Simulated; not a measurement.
Species: Al7As7H20 nanodot (charge 0, multiplicity 1).

All values below come from PBE-D3(BJ)/def2-SVP. No frequencies were computed at this level.

Input:
```yaml
crystal:
  periodic: [false, false, false]
  atoms:
    - { symbol: As, position_ang: [-2.216556, 0.242479, 0.797341] }
    - { symbol: Al, position_ang: [-0.409893, -1.397223, 1.448915] }
    - { symbol: Al, position_ang: [-1.26971, 2.324832, -0.112262] }
    - { symbol: As, position_ang: [1.055269, -2.490703, -0.280906] }
    - { symbol: As, position_ang: [0.024996, 1.366088, -2.006248] }
    - { symbol: Al, position_ang: [1.69531, -0.468768, -1.488916] }
    - { symbol: Al, position_ang: [-3.788943, -1.279464, -0.471986] }
    - { symbol: As, position_ang: [-2.221227, -1.31374, -2.366536] }
    - { symbol: Al, position_ang: [-1.551526, -2.916987, -0.6124] }
    - { symbol: Al, position_ang: [-0.243339, -0.488925, -3.606581] }
    - { symbol: As, position_ang: [1.261154, 0.216903, 2.737638] }
    - { symbol: As, position_ang: [0.582817, 3.29507, 1.298721] }
    - { symbol: Al, position_ang: [2.699878, 2.149459, 2.160656] }
    - { symbol: As, position_ang: [3.37909, 0.99235, 0.086947] }
    - { symbol: H, position_ang: [-2.617851, 0.550588, 2.250601] }
    - { symbol: H, position_ang: [-0.623672, -2.024023, 2.882238] }
    - { symbol: H, position_ang: [-2.226541, 3.499383, -0.487073] }
    - { symbol: H, position_ang: [1.97592, -2.271986, 0.994994] }
    - { symbol: H, position_ang: [1.207335, 2.329969, -2.27352] }
    - { symbol: H, position_ang: [2.759861, -0.227703, -2.637419] }
    - { symbol: H, position_ang: [-5.179807, -0.568855, -0.507087] }
    - { symbol: H, position_ang: [-3.922334, -2.861407, -0.170353] }
    - { symbol: H, position_ang: [-2.700792, -2.588606, -3.068962] }
    - { symbol: H, position_ang: [-1.487332, -4.389632, -1.1591] }
    - { symbol: H, position_ang: [-1.854919, -2.824435, 1.020316] }
    - { symbol: H, position_ang: [0.875296, -1.645289, -3.344466] }
    - { symbol: H, position_ang: [-0.606795, -0.175916, -5.089017] }
    - { symbol: H, position_ang: [0.348858, 0.794701, 3.794962] }
    - { symbol: H, position_ang: [1.892614, -0.702444, 3.754117] }
    - { symbol: H, position_ang: [-0.076476, 4.056797, 2.420226] }
    - { symbol: H, position_ang: [0.823391, 4.577653, 0.545388] }
    - { symbol: H, position_ang: [3.532376, 3.025929, 3.125477] }
    - { symbol: H, position_ang: [3.965128, -0.076753, 0.998584] }
    - { symbol: H, position_ang: [4.761072, 1.304399, -0.434047] }
basis:
  gaussian: { orbitals: def2-svp }
hamiltonian:
  xc: pbe
  dispersion: d3bj
relax:
  max_steps: 150
  f_tol: 0.02
scf:
  lower_state_search: "off"
```

Output:

```
[...]
relax step   4: F+E_penalty+E_count = -472245.75802094 eV  Δ(F+E_penalty+E_count) = -2.156e-1 eV  max|allowed force component| = 5.379e-1 eV/Å  Δτ_max = 0.1950 Å  (20 SCF iters, accepted)
these checks for a lower state are left out or cut short: stability, starts, cluster_reference, orbital_swaps, neighbouring_geometries, increment
5052 factors; their error is unknown
mean field -472243.85501068 eV, -17354.6415732608 hartree, gradient 1.5e-6 eV, S^2 0.000000; 0 other end points of the search recorded, 0 dependent functions left out
reference -472243.85509436 eV, -17354.6415763360 hartree; 171, 171 occupied and 279, 279 virtual orbitals, 5052 factors
relax step   5: F+E_penalty+E_count = -472245.93501155 eV  Δ(F+E_penalty+E_count) = -1.770e-1 eV  max|allowed force component| = 5.826e-1 eV/Å  Δτ_max = 0.2000 Å  (20 SCF iters, accepted)
these checks for a lower state are left out or cut short: stability, starts, cluster_reference, orbital_swaps, neighbouring_geometries, increment
5052 factors; their error is unknown
mean field -472244.05455242 eV, -17354.6489062846 hartree, gradient 4.9e-6 eV, S^2 0.000000; 0 other end points of the search recorded, 0 dependent functions left out
reference -472244.05463713 eV, -17354.6489093974 hartree; 171, 171 occupied and 279, 279 virtual orbitals, 5052 factors
relax step   6: F+E_penalty+E_count = -472246.13055983 eV  Δ(F+E_penalty+E_count) = -1.955e-1 eV  max|allowed force component| = 5.519e-1 eV/Å  Δτ_max = 0.1921 Å  (20 SCF iters, accepted)
these checks for a lower state are left out or cut short: stability, starts, cluster_reference, orbital_swaps, neighbouring_geometries, increment
5052 factors; their error is unknown
mean field evaluation 64: about -472244.1745 eV, gradient 2.9e-1 eV
mean field -472244.17559523 eV, -17354.6533545257 hartree, gradient 2.2e-6 eV, S^2 0.000000; 0 other end points of the search recorded, 0 dependent functions left out
reference -472244.17568043 eV, -17354.6533576567 hartree; 171, 171 occupied and 279, 279 virtual orbitals, 5052 factors
relax step   7: F+E_penalty+E_count = -472246.24663185 eV  Δ(F+E_penalty+E_count) = -1.161e-1 eV  max|allowed force component| = 4.678e-1 eV/Å  Δτ_max = 0.1952 Å  (19 SCF iters, accepted)
these checks for a lower state are left out or cut short: stability, starts, cluster_reference, orbital_swaps, neighbouring_geometries, increment
5052 factors; their error is unknown
mean field -472244.25151516 eV, -17354.6561445316 hartree, gradient 2.4e-6 eV, S^2 0.000000; 0 other end points of the search recorded, 0 dependent functions left out
reference -472244.25160020 eV, -17354.6561476567 hartree; 171, 171 occupied and 279, 279 virtual orbitals, 5052 factors
relax step   8: F+E_penalty+E_count = -472246.32549635 eV  Δ(F+E_penalty+E_count) = -7.886e-2 eV  max|allowed force component| = 1.826e-1 eV/Å  Δτ_max = 0.2000 Å  (19 SCF iters, accepted)
these checks for a lower state are left out or cut short: stability, starts, cluster_reference, orbital_swaps, neighbouring_geometries, increment
5052 factors; their error is unknown
mean field -472244.29029995 eV, -17354.6575698462 hartree, gradient 2.0e-6 eV, S^2 0.000000; 0 other end points of the search recorded, 0 dependent functions left out
reference -472244.29038499 eV, -17354.6575729714 hartree; 171, 171 occupied and 279, 279 virtual orbitals, 5052 factors
relax step   9: F+E_penalty+E_count = -472246.35965727 eV  Δ(F+E_penalty+E_count) = -3.416e-2 eV  max|allowed force component| = 9.600e-2 eV/Å  Δτ_max = 0.1973 Å  (19 SCF iters, accepted)
these checks for a lower state are left out or cut short: stability, starts, cluster_reference, orbital_swaps, neighbouring_geometries, increment
5052 factors; their error is unknown
mean field -472244.31026651 eV, -17354.6583036038 hartree, gradient 1.3e-6 eV, S^2 0.000000; 0 other end points of the search recorded, 0 dependent functions left out
reference -472244.31035156 eV, -17354.6583067293 hartree; 171, 171 occupied and 279, 279 virtual orbitals, 5052 factors
relax step  10: F+E_penalty+E_count = -472246.37885028 eV  Δ(F+E_penalty+E_count) = -1.919e-2 eV  max|allowed force component| = 1.226e-1 eV/Å  Δτ_max = 0.1922 Å  (19 SCF iters, accepted)
these checks for a lower state are left out or cut short: stability, starts, cluster_reference, orbital_swaps, neighbouring_geometries, increment
5052 factors; their error is unknown
mean field evaluation 96: about -472244.3201 eV, gradient 2.1e-6 eV
mean field -472244.32009658 eV, -17354.6586648524 hartree, gradient 2.1e-6 eV, S^2 0.000000; 0 other end points of the search recorded, 0 dependent functions left out
reference -472244.32018145 eV, -17354.6586679713 hartree; 171, 171 occupied and 279, 279 virtual orbitals, 5052 factors
relax step  11: F+E_penalty+E_count = -472246.38918006 eV  Δ(F+E_penalty+E_count) = -1.033e-2 eV  max|allowed force component| = 1.090e-1 eV/Å  Δτ_max = 0.1151 Å  (19 SCF iters, accepted)
these checks for a lower state are left out or cut short: stability, starts, cluster_reference, orbital_swaps, neighbouring_geometries, increment
5052 factors; their error is unknown
mean field -472244.33092097 eV, -17354.6590626412 hartree, gradient 2.1e-6 eV, S^2 0.000000; 0 other end points of the search recorded, 0 dependent functions left out
reference -472244.33100568 eV, -17354.6590657543 hartree; 171, 171 occupied and 279, 279 virtual orbitals, 5052 factors
relax step  12: F+E_penalty+E_count = -472246.39991518 eV  Δ(F+E_penalty+E_count) = -1.074e-2 eV  max|allowed force component| = 3.716e-2 eV/Å  Δτ_max = 0.1347 Å  (19 SCF iters, accepted)
these checks for a lower state are left out or cut short: stability, starts, cluster_reference, orbital_swaps, neighbouring_geometries, increment
5052 factors; their error is unknown
mean field -472244.33491711 eV, -17354.6592094968 hartree, gradient 2.2e-6 eV, S^2 0.000000; 0 other end points of the search recorded, 0 dependent functions left out
reference -472244.33500177 eV, -17354.6592126080 hartree; 171, 171 occupied and 279, 279 virtual orbitals, 5052 factors
relax step  13: F+E_penalty+E_count = -472246.40340323 eV  Δ(F+E_penalty+E_count) = -3.488e-3 eV  max|allowed force component| = 4.037e-2 eV/Å  Δτ_max = 0.1302 Å  (19 SCF iters, accepted)
these checks for a lower state are left out or cut short: stability, starts, cluster_reference, orbital_swaps, neighbouring_geometries, increment
5052 factors; their error is unknown
mean field -472244.33572103 eV, -17354.6592390405 hartree, gradient 2.0e-6 eV, S^2 0.000000; 0 other end points of the search recorded, 0 dependent functions left out
reference -472244.33580579 eV, -17354.6592421553 hartree; 171, 171 occupied and 279, 279 virtual orbitals, 5052 factors
relax step  14: F+E_penalty+E_count = -472246.40424432 eV  Δ(F+E_penalty+E_count) = -8.411e-4 eV  max|allowed force component| = 6.517e-2 eV/Å  Δτ_max = 0.1148 Å  (20 SCF iters, accepted)
these checks for a lower state are left out or cut short: stability, starts, cluster_reference, orbital_swaps, neighbouring_geometries, increment
5052 factors; their error is unknown
mean field -472244.33608464 eV, -17354.6592524029 hartree, gradient 2.1e-6 eV, S^2 0.000000; 0 other end points of the search recorded, 0 dependent functions left out
reference -472244.33616943 eV, -17354.6592555186 hartree; 171, 171 occupied and 279, 279 virtual orbitals, 5052 factors
relax step  15: F+E_penalty+E_count = -472246.40506169 eV  Δ(F+E_penalty+E_count) = -8.174e-4 eV  max|allowed force component| = 3.310e-2 eV/Å  Δτ_max = 0.0199 Å  (21 SCF iters, accepted)
these checks for a lower state are left out or cut short: stability, starts, cluster_reference, orbital_swaps, neighbouring_geometries, increment
5052 factors; their error is unknown
mean field evaluation 128: about -472244.3372 eV, gradient 3.2e-5 eV
mean field -472244.33724813 eV, -17354.6592951601 hartree, gradient 2.0e-6 eV, S^2 0.000000; 0 other end points of the search recorded, 0 dependent functions left out
reference -472244.33733297 eV, -17354.6592982779 hartree; 171, 171 occupied and 279, 279 virtual orbitals, 5052 factors
relax step  16: F+E_penalty+E_count = -472246.40573086 eV  Δ(F+E_penalty+E_count) = -6.692e-4 eV  max|allowed force component| = 1.215e-2 eV/Å  Δτ_max = 0.0287 Å  (21 SCF iters, accepted)
these checks for a lower state are left out or cut short: stability, starts, cluster_reference, orbital_swaps, neighbouring_geometries, increment
5052 factors; their error is unknown
mean field -472244.33734385 eV, -17354.6592986778 hartree, gradient 2.1e-6 eV, S^2 0.000000; 0 other end points of the search recorded, 0 dependent functions left out
reference -472244.33742874 eV, -17354.6593017976 hartree; 171, 171 occupied and 279, 279 virtual orbitals, 5052 factors
relax step  17: F+E_penalty+E_count = -472246.40595651 eV  Δ(F+E_penalty+E_count) = -2.257e-4 eV  max|allowed force component| = 1.979e-2 eV/Å  Δτ_max = 0.0303 Å  (21 SCF iters, accepted)
these checks for a lower state are left out or cut short: stability, starts, cluster_reference, orbital_swaps, neighbouring_geometries, increment
5052 factors; their error is unknown
mean field -472244.33768128 eV, -17354.6593110780 hartree, gradient 2.1e-6 eV, S^2 0.000000; 0 other end points of the search recorded, 0 dependent functions left out
reference -472244.33776619 eV, -17354.6593141986 hartree; 171, 171 occupied and 279, 279 virtual orbitals, 5052 factors
relax step  18: F+E_penalty+E_count = -472246.40604850 eV  Δ(F+E_penalty+E_count) = -9.199e-5 eV  max|allowed force component| = 2.413e-2 eV/Å  Δτ_max = 0.0275 Å  (21 SCF iters, accepted)
these checks for a lower state are left out or cut short: stability, starts, cluster_reference, orbital_swaps, neighbouring_geometries, increment
5052 factors; their error is unknown
mean field -472244.33725195 eV, -17354.6592953005 hartree, gradient 1.0e-6 eV, S^2 0.000000; 0 other end points of the search recorded, 0 dependent functions left out
reference -472244.33733689 eV, -17354.6592984221 hartree; 171, 171 occupied and 279, 279 virtual orbitals, 5052 factors
relax step  19: F+E_penalty+E_count = -472246.40615231 eV  Δ(F+E_penalty+E_count) = -1.038e-4 eV  max|allowed force component| = 1.414e-2 eV/Å  Δτ_max = 0.0072 Å  (14 SCF iters, accepted)
Total energy: -472246.40623725 eV, -17354.7353291081 hartree
Atom 0 at    -2.091757     0.133706     0.946527 Å, force     0.001590     0.003098     0.000793 eV/Å
Atom 1 at    -0.495135    -1.594893     1.796273 Å, force    -0.000698    -0.002753    -0.004888 eV/Å
Atom 2 at    -1.263559     2.192813    -0.137599 Å, force     0.001750    -0.005760    -0.000788 eV/Å
Atom 3 at     1.057932    -2.035135    -0.111064 Å, force    -0.008302     0.010858    -0.007516 eV/Å
Atom 4 at     0.089858     1.299299    -1.999004 Å, force    -0.003487     0.000731    -0.004804 eV/Å
Atom 5 at     1.930400    -0.360007    -1.730079 Å, force     0.003026    -0.000048     0.005987 eV/Å
Atom 6 at    -3.883597    -0.651630    -0.683904 Å, force     0.003318    -0.004446     0.004710 eV/Å
Atom 7 at    -2.217014    -1.869806    -2.130635 Å, force    -0.000329    -0.003161    -0.004034 eV/Å
Atom 8 at    -0.978706    -3.394260    -0.612734 Å, force    -0.000786    -0.005165    -0.000092 eV/Å
Atom 9 at    -0.575593    -0.607366    -3.481133 Å, force     0.004421     0.000943     0.001393 eV/Å
Atom 10 at     1.086330     0.093807     3.137358 Å, force     0.000038     0.002675     0.002765 eV/Å
Atom 11 at     0.496237     3.287255     1.306579 Å, force    -0.002322     0.004991     0.002166 eV/Å
Atom 12 at     2.429621     1.981040     2.232364 Å, force     0.001979    -0.001977     0.000576 eV/Å
Atom 13 at     3.310608     0.962212     0.136471 Å, force     0.014144     0.000940    -0.003853 eV/Å
Atom 14 at    -2.810450     0.661637     2.186323 Å, force    -0.001344    -0.000794     0.000579 eV/Å
Atom 15 at    -0.687149    -2.515784     3.087061 Å, force    -0.001908     0.001555     0.000084 eV/Å
Atom 16 at    -2.353952     3.289047    -0.530054 Å, force     0.001272     0.000163     0.000632 eV/Å
Atom 17 at     2.196289    -2.901076     0.407798 Å, force     0.012204    -0.009472     0.005146 eV/Å
Atom 18 at     0.633082     2.430920    -2.861580 Å, force     0.000248    -0.000502     0.002288 eV/Å
Atom 19 at     3.185348    -0.545729    -2.698013 Å, force    -0.000369     0.000044     0.000204 eV/Å
Atom 20 at    -4.431188     0.663915    -1.420395 Å, force    -0.004891     0.006750    -0.004633 eV/Å
Atom 21 at    -4.829178    -1.732053     0.027919 Å, force    -0.001336    -0.002952     0.001689 eV/Å
Atom 22 at    -2.947356    -2.774382    -3.116387 Å, force    -0.000060     0.001090     0.001412 eV/Å
Atom 23 at    -0.879156    -4.958541    -0.913080 Å, force    -0.001414     0.005606     0.000580 eV/Å
Atom 24 at    -1.615887    -2.946533     0.867447 Å, force    -0.000427     0.001123     0.002784 eV/Å
Atom 25 at     0.882935    -1.348475    -3.133070 Å, force    -0.003323     0.000406    -0.000395 eV/Å
Atom 26 at    -0.876143    -0.318650    -5.021166 Å, force     0.001051    -0.000367    -0.000604 eV/Å
Atom 27 at     0.457566     0.673536     4.408042 Å, force     0.001060    -0.001449    -0.000021 eV/Å
Atom 28 at     2.142189    -0.742216     3.863553 Å, force    -0.001010     0.000544    -0.001666 eV/Å
Atom 29 at    -0.179656     4.014470     2.465478 Å, force     0.001773    -0.000678    -0.001790 eV/Å
Atom 30 at     1.006919     4.525152     0.575929 Å, force    -0.000748    -0.001287     0.002142 eV/Å
Atom 31 at     3.405346     2.824978     3.174869 Å, force    -0.000911    -0.000438    -0.001762 eV/Å
Atom 32 at     4.522680     0.178080     0.649181 Å, force    -0.009061     0.006098    -0.002220 eV/Å
Atom 33 at     4.124785     2.098412    -0.489033 Å, force    -0.005149    -0.006367     0.003134 eV/Å
Dipole moment:     0.812794     0.710244     0.549531 e Å
Checks for a lower state left out: stability, starts, cluster_reference, orbital_swaps, neighbouring_geometries, increment
```

Cost: very roughly 15 core-minutes.
